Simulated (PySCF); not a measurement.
# Löwdin shares of the frontier orbitals

Compound: Ga(NMe2Et)H3, C₄H₁₄GaN.
Geometry (PBE0-D3(BJ)/def2-SVP, Å), atoms numbered from 1 in this order:
```xyz
20
C4H14GaN angstrom
Ga     0.464   -0.081   -2.013
N      0.402   -0.065    0.147
C      1.459   -0.979    0.589
C      0.694    1.293    0.608
C     -0.895   -0.560    0.651
C     -2.105    0.250    0.236
H      1.495   -1.034    1.692
H      2.429   -0.633    0.209
H      1.268   -1.983    0.185
H     -0.059    1.993    0.226
H      0.709    1.341    1.713
H      1.674    1.602    0.220
H     -0.998   -1.590    0.276
H     -0.836   -0.620    1.756
H     -3.011   -0.245    0.615
H     -2.186    0.319   -0.859
H     -2.093    1.270    0.646
H      2.035    0.056   -2.182
H     -0.404    1.195   -2.368
H     -0.180   -1.512   -2.248
```

Method: PySCF, TDDFT PBE0/def2-SVPD, vertical, gas phase, core orbitals frozen in the response. Relativistic effects, spin–orbit coupling among them, are left out although an element past zinc is present.

Kohn–Sham orbitals with the atoms that hold most of them (Löwdin shares over 4%, at most four atoms; ? is withheld):

```csv
orbital,ε (eV),atoms
HOMO-3,-10.20,"C6 25%, C5 21%, H17 14%, H13 12%"
HOMO-2,-8.20,"N2 41%, Ga1 14%, C5 6%, C4 6%"
HOMO-1,-7.43,"Ga1 39%, H20 35%, H18 10%, H19 10%"
HOMO,-7.36,?
LUMO,?,?
LUMO+1,0.73,"Ga1 58%, H18 8%, H19 8%, H20 8%"
LUMO+2,1.09,"C6 17%, C3 11%, H17 10%, H15 10%"
```

Problem. Which atoms hold the LUMO, and with what shares?

Solution. Ga1 (bonded to N and 3 H) 18%; C4 (bonded to N and 3 H) 9%; C3 (bonded to N and 3 H) 8%; C5 (bonded to C, N and 2 H) 7%. By element: carbon 25% or more, gallium 18%.

Problem. Which atoms hold the HOMO, and with what shares?

Solution. Ga1 (bonded to N and 3 H) 38%; H19 (bonded to Ga) 27%; H18 (bonded to Ga) 25%. By element: hydrogen 52% or more, gallium 38%.

Problem. What is the LUMO energy, and the HOMO–LUMO gap?

Solution. ε(LUMO) = 0.25 eV; the gap is 7.61 eV (0.2798 hartree).

Problem. How does S1 compare with the orbital gap of 7.61 eV?

Solution. S1 is at 6.61 eV (f = 0.023), 1.00 eV below the gap, made of HOMO→LUMO (74%), HOMO→LUMO+1 (19%). 

Problem. Give energy, strength and leading configuration of S1, S2, S3, S4 and S5, and follow the Löwdin shares of the leading atoms from the occupied to the empty orbital.

Solution. 
- S1 (6.61 eV, f 0.023), HOMO→LUMO (74%): Ga1 38% → 18%, H19 27% → at most 8%, C4 at most 4% → 9%
- S2 (6.68 eV, f 0.034), HOMO-1→LUMO (76%): Ga1 39% → 18%, H20 35% → at most 8%, C4 at most 8% → 9%
- S3 (6.90 eV, f 0.048), HOMO→LUMO+1 (78%): Ga1 38% → 58%, H19 27% → 8%, H18 25% → 8%
- S4 (6.97 eV, f 0.044), HOMO-1→LUMO+1 (80%): Ga1 39% → 58%, H20 35% → 8%, H18 10% → 8%
- S5 (7.41 eV, f 0.026), HOMO-2→LUMO (98%): N2 41% → at most 8%, Ga1 14% → 18%, C4 6% → 9%

Löwdin shares depend on the basis, the more so with diffuse functions.

Time: 3.3 min wall (with the writing of density and orbital grids); peak memory 1.1 GiB. Hardware: one thread, Intel Xeon at 2.50 GHz (x86_64) (shared host).

One conformer stands for the species.


